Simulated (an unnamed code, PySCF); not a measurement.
Gas-phase reaction R1 → P1 + P2, each structure at its B3LYP-D3(BJ)/def2-TZVP stationary point, reached from a drawn start (curvature not checked).
R1, C3H11GaO (SMILES [CH3][Ga-]([CH3])([CH3])[OH2+]) (charge 0, multiplicity 1, Z-matrix in Å and degrees):
```
Ga
C 1 1.9956
H 2 1.0915 1 111.43
H 2 1.0927 3 108.47 1 123.77
H 2 1.0933 3 107.50 4 115.42
C 1 1.9956 2 120.32 3 -39.92
H 6 1.0915 1 111.43 2 39.92
H 6 1.0927 7 108.47 1 -123.77
H 6 1.0933 7 107.50 8 -115.42
C 1 2.0040 2 118.40 3 159.59
H 10 1.0929 1 112.14 2 -160.68
H 10 1.0929 11 108.39 1 -124.33
H 10 1.0936 11 106.96 12 -115.01
O 1 2.2888 2 95.58 3 59.88
H 14 0.9651 1 110.10 2 177.88
H 14 0.9651 15 106.42 1 119.30
```
P1, C2H7GaO (SMILES [CH3][Ga]([CH3])[OH]) (charge 0, multiplicity 1):
```xyz
11

C      1.389    -1.318     0.228
Ga     0.171     0.227     0.155
C     -1.638     0.408    -0.628
O      0.873     1.699     0.946
H      2.266    -1.076     0.826
H      0.890    -2.188     0.660
H      1.715    -1.594    -0.778
H     -1.633     1.169    -1.412
H     -2.349     0.727     0.137
H     -1.990    -0.529    -1.059
H      0.306     2.475     0.925
```
P2: CH4 (SMILES C), charge 0, multiplicity 1.

P less R. No zero-point or thermal terms; no spin–orbit coupling. One arrangement of each flexible species, with no search for the lowest.

Correlated levels freeze the cores. In cc and def2 sets filled d and f shells under p-block atoms count as core.

Run with the unnamed code; PySCF for M06-2X and the D3/D4 terms. Each number belongs to the level named beside it.

| level | reaction energy (kcal/mol) |
|---|---|
| PBE-D4/def2-TZVPP | -10.82 |
| PBE0/def2-TZVPP | -11.75 |
| PBE0-D3(BJ)/def2-TZVPP | -9.72 |
| M06-2X/def2-TZVPP | -10.86 |
| CAM-B3LYP/def2-TZVPP | -14.06 |
| wB97X-V/def2-TZVPP | -10.98 |
| MP2/cc-pVTZ | -12.60 |
| SCS-MP2/cc-pVDZ | ___ |
| CCSD(T)/cc-pVTZ | ___ |

Problem. Some entries are withheld; supply them.

Solution. 
- SCS-MP2/cc-pVDZ, reaction energy (kcal/mol): -10.90
- CCSD(T)/cc-pVTZ, reaction energy (kcal/mol): -11.97
